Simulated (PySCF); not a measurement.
**Two-component Hartree-Fock for Am⁵⁰⁺ (americium, charge +50)**

Start: [Kr] 4d9; 4d3/2 filled at m_j = -1/2, +1/2, +3/2; 4d5/2 filled at m_j = -5/2, -3/2, -1/2, +1/2, +3/2, +5/2. Calculated with PySCF 2.14 in an even-tempered Gaussian basis (16 s from 7.4 bohr⁻², ratio 2.8; 14 p from 9.6 bohr⁻², ratio 2.8; 9 d from 9.6 bohr⁻², ratio 2.8; 3 f from 42 bohr⁻², ratio 3): generalised Hartree-Fock with the X2C-1e Hamiltonian and a Gaussian nucleus; one run each with spin-orbit coupling (SO) screened by Boettger's factors, then bare. This is a chosen level, not necessarily the ground level.

```tsv
spinor shell	electrons	ε, screened SO (eV)	ε, bare SO (eV)	weight of nominal j (bare SO)	rms radius, bare SO (bohr)
1s1/2	2	-128153.2	-128148.2	1.000	0.0145
2s1/2	2	-26419.3	-26417.7	1.000	0.0590
2p1/2	2	-25566.8	-25664.9	1.000	0.0490
2p3/2	4	-21076.0	-21052.7	1.000	0.0592
3s1/2	2	-8610.9	-8610.5	1.000	0.149
3p1/2	2	-8227.5	-8250.2	1.000	0.141
3p3/2	4	-7151.4	-7145.7	1.000	0.161
3d3/2	4	-6565.0	-6581.1	1.000	0.138
4s1/2	2	-3798.4	-3798.3	1.000	0.309
4p1/2	2	-3620.4	-3627.7	1.000	0.306
4p3/2	4	-3277.6	-3275.8	1.000	0.343
4d3/2	3	-3018.9	-3024.0	1.000	0.323
4d5/2	6	-2951.1	-2948.1	1.000	0.333
```

(1) Where does 3d5/2 lie, and what is the 3d spin-orbit splitting (bare SO)?

```csv
quantity,screened SO,bare SO
E (hartree),-28727.63261,-28733.14512
M_J,3/2,3/2
⟨J²⟩,3.750,3.750
⟨L²⟩,6.272,6.289
⟨S²⟩,1.022,1.038
```

Each row is a mean over spinors that exchange with the open shell spreads.

Breit and QED terms are absent; they matter most for the inner s and p1/2 levels.

Densities and radii are taken from the X2C orbitals without a picture-change correction, which distorts them close to the nucleus.

Answers

(1) At -6342.6 eV, 238.51 eV above 3d3/2.
